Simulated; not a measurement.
Values are calculated unless marked as measured or tabulated.
All-electron atom: the lawrencium ion Lr93+ in [Ne] (the NIST ground configuration). Code: a radial shooting solver on a logarithmic mesh with Libxc functionals. Model: scalar-relativistic Kohn-Sham, SCAN, spin-polarised, spherical densities, finite nucleus; meta-GGA in the generalised Kohn-Sham scheme; Fermi nuclear charge, rms radius 5.95 fm (estimated from 0.836 A^(1/3) + 0.57 fm).

Normalised radial functions P(r) = r R(r), r in bohr:

```
   r/bohr * 1s, o 2s, + 2p (the largest magnitude, 8.13, reaches the edge; | marks zero, & curves that meet)
0.0009349                             +    o       *
 0.001124                             +     o        *
 0.001351                             +     o         *
 0.001624                             +      o          *
 0.001952                             |+      o          *
 0.002346                             |+      o            *
  0.00282                             |+       o             *
 0.003389                             |+       o              *
 0.004074                             | +      o               *
 0.004897                             | +      o                *
 0.005934                             |  +    o                  *
 0.007132                             |   +  o                   *
 0.008573                             |    +o                   *
  0.01031                             |   o +                  *
  0.01239                             |o      +              *
  0.01489                           o |        +          *
   0.0179                        o    |          +     *
  0.02151                    o        |            &
  0.02586                 o           |        *    +
  0.03108               o             |     *        +
  0.03736             o               |   *          +
  0.04491              o              | *           +
  0.05441               o             |*          +
  0.06541                  o          *         +
  0.07862                      o      *      +
   0.0945                         o   *    +
   0.1136                           o * +
   0.1365                            o*+
   0.1641                             &
```

1s: eigenvalue -164433 eV, 0 radial nodes, <r> = 0.0114 bohr, 90 % of the charge inside 0.0214 bohr. 2s: eigenvalue -40121 eV, 1 radial node at r = 0.0135 bohr, <r> = 0.0473 bohr, 90 % of the charge inside 0.0743 bohr. 2p: eigenvalue -33856 eV, 0 radial nodes, <r> = 0.0455 bohr, 90 % of the charge inside 0.0745 bohr.

The calculation behind this took 0.12 s of wall time on one thread (processor not recorded).
